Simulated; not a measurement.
Ga(OMe)3 (C3H9GaO3). The state is a singlet with charge 0. Geometry PBE-D4/def2-SVP; atoms count from 1.

Cartesian coordinates in Å:
```
Ga -0.0002 -0.0007 0.0005
O -1.4868 0.7453 -0.6633
C -2.7714 0.4640 -0.1316
H -2.7601 -0.2558 0.7175
H -3.4268 0.0395 -0.9257
H -3.2486 1.4037 0.2284
O 1.5945 0.3961 -0.7113
C 1.7280 1.2914 -1.8035
H 0.7632 1.7229 -2.1530
H 2.1980 0.7703 -2.6684
H 2.3943 2.1379 -1.5213
O -0.1078 -1.1462 1.3730
C 1.0435 -1.7550 1.9351
H 0.9400 -2.8633 1.9011
H 1.1479 -1.4619 3.0046
H 1.9924 -1.4881 1.4178
```

Q: Estimate the Mulliken populations from the PBE0/def2-TZVP orbitals of the program.

A: 
| atom | charge (e) |
| --- | --- |
| Ga1 | 0.70 |
| O2 | -0.38 |
| C3 | -0.22 |
| H4 | 0.13 |
| H5 | 0.12 |
| H6 | 0.12 |
| O7 | -0.38 |
| C8 | -0.22 |
| H9 | 0.13 |
| H10 | 0.12 |
| H11 | 0.12 |
| O12 | -0.38 |
| C13 | -0.22 |
| H14 | 0.12 |
| H15 | 0.12 |
| H16 | 0.13 |
Mulliken values depend strongly on the basis.

Q: And the Mayer bond orders between heavy atoms (over 0.3)?

A: Ga1–O2 1.10 (1.79 Å); Ga1–O7 1.10 (1.79 Å); Ga1–O12 1.10 (1.79 Å); O2–C3 0.98 (1.42 Å); O7–C8 0.98 (1.42 Å); O12–C13 0.98 (1.42 Å).
